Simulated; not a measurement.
Reactions of FH7OSi3 (`F[SiH]([SiH3])O[SiH3]`).

Computed with an electronic-structure code on PBE0-D4/def2-TZVP structures; ΔE is electronic, products minus reactants. CCSD(T)/CBS adds triple-zeta CCSD(T) − MP2 to the extrapolated MP2 energy (def2 sets, frozen cores). This one scheme is used for every species, atoms too. DFT in def2-TZVPP. B3LYP here is the variant with VWN-RPA as its local correlation; programs differ in this. Open shells (•) are unrestricted, without spin–orbit coupling. Spin–orbit coupling would lower the free atoms: a little for F, O, Si. Bonds to Ga, Mg, Se are less sure, by a few kJ/mol each and by 10 to 20 or more in all where they break to atoms, as the def2 sets lack core-valence functions. Scalar relativity is left out up to krypton. One conformer a species, not always the lowest.

```tsv
reaction	B2PLYP (kJ/mol)	r2SCAN-D4 (kJ/mol)	B3LYP-D4 (kJ/mol)	CCSD(T)/CBS(def2) (kJ/mol)
`F[SiH]([SiH3])O[SiH3]` + `[OH][Mg][O][SiH3]` → `O[SiH](F)[SiH3]` + `[SiH3][O][Mg][O][SiH3]`	-20	-18	-14	-22
`F[SiH]([SiH3])O[SiH3]` + CH₃OH → `CO[SiH](F)O[SiH3]` + SiH₄	-141	-134	-135	-137
`F[SiH]([SiH3])O[SiH3]` + `[OH][GaH2]` → `[SiH3][O][GaH2]` + `F[SiH2]O[SiH3]`	-117	-103	-108	-111
`F[SiH]([SiH3])O[SiH3]` + H₂Se → `F[SiH]([SeH])O[SiH3]` + SiH₄	-78	-76	-74	-80
`F[SiH]([SiH3])O[SiH3]` → F• + 7 H• + O• + 3 Si•	3996	4044	4037	4070
`F[SiH]([SiH3])O[SiH3]` + CH₃OH → `CO[SiH](F)[SiH3]` + `O[SiH3]`	13	14	16	15
`F[SiH]([SiH3])O[SiH3]` + BH₃ → `B[SiH]([SiH3])O[SiH3]` + H–F	171	158	163	161
`F[SiH]([SiH3])O[SiH3]` + HCl → `F[SiH]([SiH3])Cl` + `O[SiH3]`	21	18	25	22
```

Largest T1 diagnostic: 0.015, for `[OH][GaH2]`.

Wall-clock times of runs on species here (2 to 14 atoms): PBE0-D4/def2-TZVPP single point (19 runs), 0.15 to 8 s each on 2 to 4 threads, plus one NVIDIA H100 GPU for one of the runs; PBE0-D4/def2-TZVP vibrational analysis (17 runs), 1.2 s to 5 min each on 2 to 4 threads. They ran on various AMD EPYC, Arm Neoverse and Intel Xeon processors (where recorded). Some hosts and some GPUs were shared, so the times are rough. The program was a development build.
